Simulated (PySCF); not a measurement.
Work out the structure from these simulated measurements.

Formula: C6H13NSi2.

- 13C NMR: chemical shifts (computed TMS as zero) by class: 111.1 (1 C), 89.8 (1 C), 46.3 (1 C), 18.1 (1 C), 5.8 (1 C), -0.3 (1 C) ppm [GIAO PBE0/pcSseg-1]
- Rotational structure: rotational constants A, B, C: 1.609, 0.641, 0.504 GHz [GFN2-xTB]
- 1H NMR: chemical shifts (computed TMS as zero) by class: 4.01 (3 H), 3.80 (1 H), 3.73 (1 H), 2.05 (3 H), 1.74 (1 H), 1.50 (1 H), 0.51 (1 H), 0.25 (1 H), -0.15 (1 H) ppm [GIAO PBE0/pcSseg-1]
- Dipole: 2.06 D [PBE0/pcSseg-1]
- NMR, other nuclei: isotropic shieldings of nuclei other than C and H, by class: 217 (1 N), 360 (1 Si), 427 (1 Si) ppm [GIAO PBE0/pcSseg-1]

Gas-phase values; electronic properties from PySCF, density fitting. Levels stand in brackets. Isolated species at its GFN2-xTB geometry (one conformer only). NMR classes are plain means over equivalent atoms (diastereotopic ones count apart unless rotation or inversion swaps them), as if these changed places fast.

**Question.** Give a SMILES that accounts for the data.

**Answer.** Numbering: `[CH3:1][C:2]#[C:3][Si@@:4]1([CH2:5][SiH3:6])[CH2:7][CH2:8][NH:9]1`. Its formula, C6H13NSi2, gives 3 degrees of unsaturation: 1 ring and 2 π bonds in the structure found. 6 carbons fall into 6 classes; from least to most shielded: alkyne carbon [C2] (111.1 ppm), alkyne carbon [C3] (89.8 ppm), ring sp3 carbon bound to nitrogen [C8] (46.3 ppm), ring sp3 carbon bound to silicon [C7] (18.1 ppm), propargylic carbon [C1] (5.8 ppm), chain sp3 carbon bound to silicon [C5] (-0.3 ppm). Hydrogen classes from least to most shielded: 3 H on an SiH3 silicon, Si6 (4.01 ppm), 1 H on an sp3 carbon bound to nitrogen, C8 (3.80 ppm), 1 H on an sp3 carbon bound to nitrogen, C8 (3.73 ppm), 3 H on a propargylic carbon, C1 (2.05 ppm), 1 H on an sp3 carbon bound to silicon, C7 (1.74 ppm), 1 H on an sp3 carbon bound to silicon, C7 (1.50 ppm), 1 H on a silicon-bound nitrogen, N9 (0.51 ppm), 1 H on an sp3 carbon bound to silicon, C5 (0.25 ppm), 1 H on an sp3 carbon bound to silicon, C5 (-0.15 ppm). The other shieldings belong to: 217 ppm, silicon-bound nitrogen [N9]; 360 ppm, four-coordinate silicon [Si4]; 427 ppm, SiH3 silicon [Si6]. The optimised geometry has point group C1 and is an asymmetric top. Structure: `CC#C[Si@@]1(C[SiH3])CCN1`. Computed isomers that give other values at the same levels: `C#C[Si@]1(C)C[C@@H](N[SiH3])C1` (13C chemical shifts (computed TMS as zero) by class: 103.9 (1 C), 91.6 (1 C), 49.3 (1 C), 34.9 (2 C), 1.4 (1 C) ppm); `N#CC[SiH2]C[SiH2]C1CC1` (13C chemical shifts (computed TMS as zero) by class: 122.7 (1 C), 4.0 (2 C), -1.8 (1 C), -3.4 (1 C), -9.6 (1 C) ppm); `C=NC[C@@H]1C[SiH2]C=C1[SiH3]` (13C chemical shifts (computed TMS as zero) by class: 183.2 (1 C), 155.8 (1 C), 143.1 (1 C), 76.9 (1 C), 59.2 (1 C), 12.8 (1 C) ppm). The assignments are read from this structure; whether some other isomer fits the data as well wasn't checked. The mirror image fits equally.

Conformer computed: `[CH3:1][C:2]#[C:3][Si@@:4]1([CH2:5][SiH3:6])[CH2:7][CH2:8][NH:9]1`: C3–Si4–C5–Si6 -169°.

Run times: 4 timed runs behind this (PBE0/pcSseg-1 NMR shielding; inputs of 22 atoms) took 38 s to 2.6 min of wall time each, on one thread of various AMD EPYC, Arm Neoverse and Intel Xeon processors. The hosts were shared, so the times are rough.
